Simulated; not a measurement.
Coupled-cluster diagnostics for the cluster Nb₂O.

Geometry of the singlet (r2SCAN-D4/def2-TZVP):

```xyz
3

Nb    0.051    1.052    0.545
Nb   -0.340   -0.187   -1.120
O     0.289   -0.864    0.576
```

In the def2 sets Nb takes a core potential; there is no spin–orbit coupling. Correlated methods freeze 1 core orbital; core or outer-core shells of Nb are correlated, in sets that lack core-valence functions. At PBE0-D4/def2-TZVP a broken-symmetry singlet of charge 0 lies 0.66 eV below the triplet, each at its own geometry. At PBE0-D4/def2-TZVP a broken-symmetry singlet of charge 0 lies 1.14 eV below the quintet, each at its own geometry. The structure comes from a short search, and lower isomers may exist.

Geometry of the charge 0 triplet (r2SCAN-D4/def2-TZVP):

```xyz
3

Nb   -1.123   -0.259    0.436
Nb    1.102   -0.187    0.519
O     0.021    0.446   -0.955
```

Geometry of the charge 0 quintet (r2SCAN-D4/def2-TZVP):

Cartesian coordinates in Å:
```
Nb -0.7575 -1.1265 -0.3381
Nb -0.2033 1.2104 -0.0243
O 0.9607 -0.0839 0.3623
```

(1) Estimate the CCSD(T) correlation energy, the shares of MP2 and (T), T1 and the reference's ⟨S²⟩ for: charge 0, singlet, own geometry in def2-TZVPP; charge 0, singlet, own geometry in def2-TZVPD; charge 0, triplet, own geometry in def2-TZVPP; charge 0, quintet, own geometry in def2-TZVPP; charge 1, doublet, vertical in def2-TZVPP; charge -1, doublet, vertical in def2-TZVPD; and the rough time on 4 threads of Arm Neoverse V1 on a shared host.

Results:

(1) 
| state | basis | correlation (eV) | MP2 share (%) | (T) share (%) | T1 | ⟨S²⟩ (pure) | wall time | remarks |
| --- | --- | --- | --- | --- | --- | --- | --- | --- |
| charge 0, singlet, own geometry | def2-TZVPP | -33.538 | 103.6 | 7.2 | 0.073 | 0.00 (0.00) | 16 s | flagged by the program, large T1, restricted SCF unstable |
| charge 0, singlet, own geometry | def2-TZVPD | -29.651 | 105.4 | 6.9 | 0.072 | 0.00 (0.00) | 11 s | flagged by the program, large T1, restricted SCF unstable |
| charge 0, triplet, own geometry | def2-TZVPP | -30.755 | 91.7 | 6.9 | 0.099 | 3.58 (2.00) | 50 s | large T1, spin-contaminated |
| charge 0, quintet, own geometry | def2-TZVPP | -29.039 | 92.7 | 6.3 | 0.089 | 7.40 (6.00) | 44 s | flagged by the program, large T1, spin-contaminated |
| charge 1, doublet, vertical | def2-TZVPP | -30.147 | 92.4 | 6.8 | 0.101 | 2.55 (0.75) | 58 s | large T1, spin-contaminated |
| charge -1, doublet, vertical | def2-TZVPD | -27.985 | 92.7 | 6.7 | 0.096 | 2.72 (0.75) | 26 s | large T1, spin-contaminated |
Customary marks for T1 are 0.02 (closed shells), 0.045 (open shells) and about 0.05 (3d metals). T1 exceeds 0.02 in 6 of 6 rows and 0.045 in 6; the higher it lies, the less the single-reference result can be trusted.
